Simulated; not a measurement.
Reactions of CH$_{4}$OZn (`O[CH2][ZnH]`).

Program: an electronic-structure code. Geometries: PBE0-D4/def2-TZVP. ΔE: electronic, gas phase. CBS: MP2 limit from def2 TZ/QZ plus the TZ coupled-cluster correction, frozen cores. This one scheme is used for every species. Functionals use def2-TZVPP. def2 core potentials past Kr. For Ga, Ge, Te outer-core shells are correlated without core-valence functions, which leaves a few kJ/mol of doubt a bond. Scalar relativity is left out up to krypton. One conformer a species, not always the lowest. Close contacts that the SMILES don't draw, and that count in the energies: Zn···S 2.57 Å in `N[C](=S)[ZnH]`.

| reaction | ωB97X-V (kcal/mol) | HF/CBS(def2) (kcal/mol) |
| --- | --- | --- |
| `O[CH2][ZnH]` + `O=CO` → `O=COCO` + `[ZnH2]` | -3.4 | -6.1 |
| `O[CH2][ZnH]` + `BS` → `B[S][ZnH]` + CH₃OH | -32.1 | -37.1 |
| `O[CH2][ZnH]` + `CNC(N)=S` → `N[C](=S)[ZnH]` + `CNCO` | -1.0 | -2.7 |
| `O[CH2][ZnH]` + `[GeH3][TeH]` → `OC[Te][GeH3]` + `[ZnH2]` | -1.5 | -1.3 |
| `O[CH2][ZnH]` + `[SH][GaH2]` → `[ZnH][S][GaH2]` + CH₃OH | -35.5 | -41.2 |
| `O[CH2][ZnH]` + `CNC` → `C[N](C)[ZnH]` + CH₃OH | -12.6 | -13.5 |
| `O[CH2][ZnH]` + `FC[SiH3]` → `FC[SiH2][ZnH]` + CH₃OH | -15.6 | -17.5 |
| `O[CH2][ZnH]` + CH₃NH₂ → `C[NH][ZnH]` + CH₃OH | -13.5 | -15.6 |
| `O[CH2][ZnH]` + `C[SiH2]C=N` → `[CH3][Zn][CH2]O` + `N=C[SiH3]` | 4.2 | 4.9 |
| `O[CH2][ZnH]` + CH₃OH → `CO[CH2][ZnH]` + H₂O | -6.6 | -6.1 |

Give the CCSD(T)/CBS values in the same order. (An estimate is asked.)

The calculation gave: -0.9, -33.4, -3.1, -2.4, -37.3, -13.3, -15.5, -13.9, 3.0, -7.6 kcal/mol.

Largest T1 diagnostic: 0.019, for `N[C](=S)[ZnH]`.

Wall-clock times of runs on species here (3 to 11 atoms): PBE0-D4/def2-TZVPP single point (25 runs), 0.2 to 6 s each; wB97X-V/def2-TZVPP single point (25 runs), 0.5 to 13 s each; CCSD(T)/def2-TZVPP single point (15 runs), 0.3 s to 7.7 min each; PBE0-D4/def2-TZVP vibrational analysis (22 runs), 0.8 s to 4.2 min each. They ran on 2 to 4 threads of various AMD EPYC, Arm Neoverse and Intel Xeon processors (where recorded). Some hosts were shared, so the times are rough. The program was a development build.
